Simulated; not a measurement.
Reactions of `[SiH3]C1B[SiH2]1`.

Gas-phase electronic energies from the program, PBE0-D4/def2-TZVP geometries. CBS: MP2 limit from def2 TZ/QZ plus the TZ coupled-cluster correction, frozen cores. This one scheme is used for every species. Functionals use def2-TZVPP. For Br, Ge, Mg, Se outer-core shells are correlated without core-valence functions, which leaves a few kJ/mol of doubt a bond. Scalar relativity is left out up to krypton. One conformer a species, not always the lowest.

```json
{"reaction": "`[SiH3]C1B[SiH2]1` + `CCS` → `CCS[SiH3]` + `B1C[SiH2]1`", "CCSD/CBS(def2) (kcal/mol)": "-5.8", "B2PLYP (kcal/mol)": "-7.3", "CCSD(T)/CBS(def2) (kcal/mol)": "-6.3"}
{"reaction": "`[SiH3]C1B[SiH2]1` + HBr → `BrC1B[SiH2]1` + SiH₄", "CCSD/CBS(def2) (kcal/mol)": "20.1", "B2PLYP (kcal/mol)": "16.5", "CCSD(T)/CBS(def2) (kcal/mol)": "19.1"}
{"reaction": "`[SiH3]C1B[SiH2]1` + `[NH2][GeH3]` → `[SiH3][NH][GeH3]` + `B1C[SiH2]1`", "CCSD/CBS(def2) (kcal/mol)": "-6.4", "B2PLYP (kcal/mol)": "-7.8", "CCSD(T)/CBS(def2) (kcal/mol)": "-6.4"}
{"reaction": "`[SiH3]C1B[SiH2]1` + `OC(O)=S` → `OC(=S)O[SiH3]` + `B1C[SiH2]1`", "CCSD/CBS(def2) (kcal/mol)": "-15.8", "B2PLYP (kcal/mol)": "-17.4", "CCSD(T)/CBS(def2) (kcal/mol)": "-16.0"}
{"reaction": "`[SiH3]C1B[SiH2]1` + `[CH3][Mg][OH]` → `[CH3][Mg][O][SiH3]` + `B1C[SiH2]1`", "CCSD/CBS(def2) (kcal/mol)": "-23.3", "B2PLYP (kcal/mol)": "-24.8", "CCSD(T)/CBS(def2) (kcal/mol)": "-23.0"}
{"reaction": "`[SiH3]C1B[SiH2]1` + H₂ → `B1C[SiH2]1` + SiH₄", "CCSD/CBS(def2) (kcal/mol)": "1.3", "B2PLYP (kcal/mol)": "-0.9", "CCSD(T)/CBS(def2) (kcal/mol)": "2.0"}
{"reaction": "`[SiH3]C1B[SiH2]1` → `B1C[SiH2]1` + `[SiH2]`", "CCSD/CBS(def2) (kcal/mol)": "62.4", "B2PLYP (kcal/mol)": "60.7", "CCSD(T)/CBS(def2) (kcal/mol)": "63.2"}
{"reaction": "`[SiH3]C1B[SiH2]1` → `B1[SiH2]C[SiH2]1`", "CCSD/CBS(def2) (kcal/mol)": "-8.6", "B2PLYP (kcal/mol)": "-6.9", "CCSD(T)/CBS(def2) (kcal/mol)": "-7.7"}
{"reaction": "`[SiH3]C1B[SiH2]1` → `BC1[SiH2][SiH2]1`", "CCSD/CBS(def2) (kcal/mol)": "-11.8", "B2PLYP (kcal/mol)": "-12.2", "CCSD(T)/CBS(def2) (kcal/mol)": "-12.0"}
{"reaction": "`[SiH3]C1B[SiH2]1` + H₂Se → `[SiH3][SeH]` + `B1C[SiH2]1`", "CCSD/CBS(def2) (kcal/mol)": "-7.4", "B2PLYP (kcal/mol)": "-8.7", "CCSD(T)/CBS(def2) (kcal/mol)": "-7.6"}
```

Largest T1 diagnostic: 0.016, for `OC(O)=S`.

Wall times of runs on species here (2 to 12 atoms): PBE0-D4/def2-TZVPP single point (19 runs), 0.05 to 8 s each on 2 to 4 threads; PBE0-D4/def2-TZVP relaxation (19 runs), 0.15 to 90 s each on 2 to 4 threads; CCSD(T)/def2-TZVPP single point (19 runs), 0.1 s to 11 min each on 2 to 4 threads, plus one NVIDIA H100 GPU for one of the runs; PBE0-D4/def2-TZVP vibrational analysis (18 runs), 0.15 s to 6.6 min each on 2 to 4 threads. They ran on various AMD EPYC, Arm Neoverse and Intel Xeon processors (where recorded). Some hosts and some GPUs were shared with other jobs. The program was a development build.
